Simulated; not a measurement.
Species: Am74+. Configuration: [Ar] 3d3. All-electron calculation, scalar-relativistic Kohn-Sham, PBE, spin-unpolarised, spherical densities, point nucleus. Program: a radial shooting solver on a logarithmic mesh with Libxc functionals.

Normalised radial functions P(r) = r R(r), r in bohr:

```
   r/bohr * 3p, o 3d (the largest magnitude, 2.98, reaches the edge; | marks zero, & curves that meet)
 0.001717                             o*
 0.001921                             o*
 0.002131                             o*
 0.002384                             o*
 0.002645                             o*
 0.002935                             o*
 0.003283                             o*
 0.003642                             o *
 0.004074                             o *
 0.004521                             o *
 0.005016                             o  *
  0.00561                             o  *
 0.006225                             o   *
 0.006963                             o   *
 0.007726                             o    *
 0.008573                             o     *
 0.009589                             o      *
  0.01064                             |o      *
   0.0119                             |o       *
  0.01321                             |o        *
  0.01465                             |o         *
  0.01639                             | o         *
  0.01819                             | o           *
  0.02018                             |  o           *
  0.02257                             |  o            *
  0.02504                             |   o           *
  0.02801                             |    o           *
  0.03108                             |      o         *
  0.03449                             |       o       *
  0.03858                             |         o    *
   0.0428                             |           o*
  0.04788                             |         *   o
  0.05312                             |     *         o
  0.05895                             | *                o
  0.06593                         *   |                    o
  0.07316                    *        |                      o
  0.08183               *             |                        o
   0.0908          *                  |                         o
   0.1007      *                      |                          o
   0.1127   *                         |                          o
    0.125  *                          |                         o
   0.1399  *                          |                       o
   0.1552    *                        |                    o
   0.1722       *                     |                 o
   0.1926           *                 |             o
   0.2137               *             |          o
    0.239                   *         |       o
   0.2652                       *     |    o
   0.2943                         *   |  o
   0.3292                           * | o
   0.3653                            *|o
   0.4086                             &
   0.4533                             &
```

3p: eigenvalue -10197.8 eV, 1 radial node at r = 0.0611 bohr, <r> = 0.138 bohr, 90 % of the charge inside 0.205 bohr. 3d: eigenvalue -9348.1 eV, 0 radial nodes, <r> = 0.123 bohr, 90 % of the charge inside 0.188 bohr.

Timing: the calculation behind this took 0.12 s on one thread (processor not recorded).
